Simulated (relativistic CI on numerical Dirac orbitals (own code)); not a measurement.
Radial Dirac CI calculation of Md92+.

Command:

```sh
python run_levels.py task.json out
```

Input:

```
atom Md  Z=101  charge=92  electrons=9
nucleus A=258  rms_radius_fm=5.8921
hamiltonian dirac-coulomb  breit=on  qed=on  c_scale=1
orbitals kli  potential=per-configuration
slater_scale 1
correlation none
mixing on
grid step=0.0125 r_max=2
scf mixing=0.4 start=green max_iterations=150 tolerance=2e-08 node_fill=0.05
configurations
  [He] 2s2 2p5
end
```

Output:

```
SCF 1: [He] 2s2 2p5
 iter      energy (Ha)   residual   last orbital (Ha)
    1    -21469.439794   4.42e+00  -1302.45938
    2    -21481.094595   2.64e+00  -1244.24235
    3    -21487.490904   3.80e-02  -1160.49251
    4    -21487.491047   3.71e-03  -1160.93553
    5    -21487.491274   2.79e-05  -1160.83395
    6    -21487.491275   3.51e-06  -1160.83485
    7    -21487.491275   2.12e-08  -1160.83475
    8    -21487.491275   1.48e-09  -1160.83475
orbital energies (Ha): 1s -5768.0380  2s -1420.3940  2p1/2 -1396.4549  2p3/2 -1160.8347
configuration averages (Ha): Dirac-Coulomb, Breit, QED
  2p5                         -21487.491275   34.520455   35.048932
levels: no., configuration, term, J, E (cm-1), weight
   1 2p5                    2P*  3/2              0.0  1.00
   2 2p5                    2P*  1/2       50692980.6  1.00
lowest total energy -21494.913457 Ha
end: converged
```

Run time about 0.037 s of CPU on one thread of Neoverse-V1 (shared host).
